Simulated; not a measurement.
Mt, 109 electrons, occupied as [Rn] 5f14 6d6 7s2 7p1 (a chosen configuration; the ground configuration is not known).

Calculated with a radial shooting solver on a logarithmic mesh with Libxc functionals: Dirac Kohn-Sham, PBEsol, spin-unpolarised, spherical densities, finite nucleus; open shells fill j = l - 1/2 first; Fermi nuclear charge, rms radius 6.02 fm (estimated from 0.836 A^(1/3) + 0.57 fm).

Energy parts (eV):
| part | energy |
|---|---|
| total | -1195676.66 |
| kinetic | 1656338.77 |
| electron-nucleus | -3264765.87 |
| Hartree | 430570.26 |
| exchange-correlation | -17819.82 |

Orbitals (lengths in bohr, moments of r in powers of bohr; <r^-3> diverges for s and p1/2; r(max) is where P^2 peaks):
| orbital | occ. | eigenvalue (eV) | <r^4> | r(max) | <1/r> | <r^-3> |
|---|---|---|---|---|---|---|
| 1s1/2 | 2 | -177729.7 | 7.442e-08 | 0.005679 | 173.5 | - |
| 2s1/2 | 2 | -35628.19 | 9.100e-06 | 0.03652 | 46.04 | - |
| 2p1/2 | 2 | -34677.51 | 4.811e-06 | 0.02425 | 46.51 | - |
| 2p3/2 | 4 | -25386.48 | 0.00001329 | 0.03572 | 27.82 | 66660 |
| 3s1/2 | 2 | -9466.220 | 0.0003264 | 0.1047 | 16.25 | - |
| 3p1/2 | 2 | -9002.689 | 0.0002647 | 0.09547 | 16.27 | - |
| 3p3/2 | 4 | -6770.958 | 0.0005505 | 0.1178 | 11.29 | 17870 |
| 3d3/2 | 4 | -6040.548 | 0.0003332 | 0.08923 | 11.20 | 3233 |
| 3d5/2 | 6 | -5645.832 | 0.0004026 | 0.09477 | 10.41 | 2204 |
| 4s1/2 | 2 | -2655.936 | 0.006175 | 0.2319 | 6.932 | - |
| 4p1/2 | 2 | -2431.006 | 0.005980 | 0.2262 | 6.852 | - |
| 4p3/2 | 4 | -1802.384 | 0.01126 | 0.2673 | 5.156 | 5167 |
| 4d3/2 | 4 | -1450.372 | 0.01079 | 0.2534 | 4.989 | 909.6 |
| 4d5/2 | 6 | -1345.865 | 0.01261 | 0.2641 | 4.709 | 598.3 |
| 4f5/2 | 6 | -882.9060 | 0.01060 | 0.2168 | 4.492 | 161.2 |
| 4f7/2 | 8 | -852.5208 | 0.01140 | 0.2214 | 4.387 | 146.8 |
| 5s1/2 | 2 | -666.0287 | 0.09197 | 0.4639 | 3.193 | - |
| 5p1/2 | 2 | -567.1484 | 0.1015 | 0.4691 | 3.089 | - |
| 5p3/2 | 4 | -391.2124 | 0.1921 | 0.5476 | 2.430 | 1437 |
| 5d3/2 | 4 | -246.8215 | 0.2639 | 0.5690 | 2.222 | 225.6 |
| 5d5/2 | 6 | -221.5388 | 0.3129 | 0.5918 | 2.106 | 145.0 |
| 5f5/2 | 6 | -54.1215 | 0.8308 | 0.6494 | 1.701 | 27.12 |
| 5f7/2 | 8 | -49.2043 | 0.9279 | 0.6628 | 1.655 | 24.15 |
| 6s1/2 | 2 | -113.2873 | 1.772 | 0.9348 | 1.387 | - |
| 6p1/2 | 2 | -79.4294 | 2.476 | 0.9880 | 1.272 | - |
| 6p3/2 | 4 | -45.8334 | 5.752 | 1.188 | 0.9872 | 254.2 |
| 6d3/2 | 4 | -9.0588 | 28.54 | 1.475 | 0.7044 | 21.99 |
| 6d5/2 | 2 | -6.7319 | 42.13 | 1.571 | 0.6466 | 12.76 |
| 7s1/2 | 2 | -9.3233 | 95.67 | 2.249 | 0.4862 | - |
| 7p1/2 | 1 | -3.3457 | 327.6 | 2.741 | 0.3720 | - |
| 7p3/2 | 0 | -1.2396 | 1522 | 3.706 | 0.2593 | 12.88 |

The highest occupied level is 7p1/2 at -3.346 eV. The electron density at the nucleus is 2.67e+07 e/bohr^3.

The calculation behind this needed 0.21 s of wall time on one thread (processor not recorded).
